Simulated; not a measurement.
Basis sets compared for Cu(CO)I (CuCIO). Charge 0, multiplicity 1. Geometry PBE0-D4/def2-SVP. The program on 4 threads of AMD EPYC 7B13 on a shared host; times are rough, and most runs start from earlier orbitals.

```xyz
4

Cu   -0.5913   -0.0478    0.0856
C     1.2118    0.1081   -0.1819
O     2.3248    0.2028   -0.3467
I    -2.9452   -0.2632    0.4430
```

In the def2 sets I takes a core potential, while STO-3G treats all electrons; there is no spin–orbit coupling.

STO-3G and 6-31G are all-electron sets without relativity, so their totals don't compare with the def2 sets.

Binding counts from free atoms (Cu doublet, C triplet, O triplet, I doublet) in the same basis, without a counterpoise term.

| level | functions | energy (Eh) | HOMO (eV) | LUMO (eV) | binding per atom (eV) | wall time |
| --- | --- | --- | --- | --- | --- | --- |
| HF/STO-3G | 55 | -8582.2594 | -4.37 | 2.04 | – | 3.4 s |
| HF/def2-TZVP | 157 | -2048.4499 | -8.94 | 1.08 | 2.45 | 1.7 s |
| PBE-D4/def2-SVP | 85 | -2050.9310 | -5.80 | -3.28 | 4.32 | 0.6 s |
| PBE-D4/def2-TZVP (with forces) | 157 | -2051.3264 | -6.03 | -3.46 | 4.15 | 1.3 s |
| r2SCAN-D4/def2-TZVP | 157 | -2051.7458 | -6.26 | -3.35 | 4.02 | 2.2 s |
| PBE0-D4/def2-SVP | 85 | -2050.9490 | -6.72 | -2.51 | 4.01 | 1.1 s |
| PBE0-D4/def2-TZVP | 157 | -2051.3344 | -6.92 | -2.62 | 3.90 | 1.7 s |

Problem. Estimate the rows for PBE-D4/def2-TZVPD, r2SCAN-D4/def2-TZVPD, PBE0-D4/def2-TZVPD.

Solution. 
| level | functions | energy (Eh) | HOMO (eV) | LUMO (eV) | binding per atom (eV) | wall time |
| --- | --- | --- | --- | --- | --- | --- |
| PBE-D4/def2-TZVPD | 184 | -2051.3281 | -6.08 | -3.52 | 4.16 | 1.5 s |
| r2SCAN-D4/def2-TZVPD | 184 | -2051.7471 | -6.29 | -3.40 | 4.02 | 2.8 s |
| PBE0-D4/def2-TZVPD | 184 | -2051.3358 | -6.96 | -2.69 | 3.90 | 2.6 s |
